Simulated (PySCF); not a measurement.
Species: In(PH3)Me3, C3H12InP.
Bonds: In1–P2, In1–C6, In1–C10, In1–C14. Hydrogens: H3, H4, H5 on P2; H7, H8, H9 on C6; H11, H12, H13 on C10; H15, H16, H17 on C14.

Method used: PBE0-D3(BJ)/def2-SVP geometry optimisation, gas phase, def2 core potentials past Kr in PySCF.

Task: Give the optimised bond lengths and angles.

Result: 
```csv
bond,length (Å)
In1–P2,2.889
"In1–C6, In1–C10, In1–C14",2.184
"P2–H3, P2–H4, P2–H5",1.421
C6–H7 and 8 like bonds,1.101
```

Bonds in one row agree within 0.01 Å and their mean is given. A selection of angles:
```csv
angle,degrees
P2–In1–C6,95.0
P2–In1–C14,93.9
C6–In1–C10,119.5
In1–P2–H3,120.9
In1–P2–H5,119.6
H3–P2–H4,96.7
In1–C6–H7,109.7
In1–C6–H8,111.5
H7–C6–H8,107.6
H8–C6–H9,108.8
```

All 3 C–In bonds measure 2.183 to 2.184 Å. P2 (phosphorus bonded to In and 3 H) has angles from 96.7° to 120.9°. In1 (indium bonded to 3 C and P) has angles from 93.9° to 119.5°.

Point group: near C3v, missed by 0.14 Å at most; the miss may be what the optimiser left on a soft mode (C3 holds within 0.08 Å). No frequency check.

Time: 4.4 min of wall time; peak memory 0.57 GiB. Hardware: an Arm Neoverse N1 with one thread, on a shared host. That covers the optimisation of the geometry.
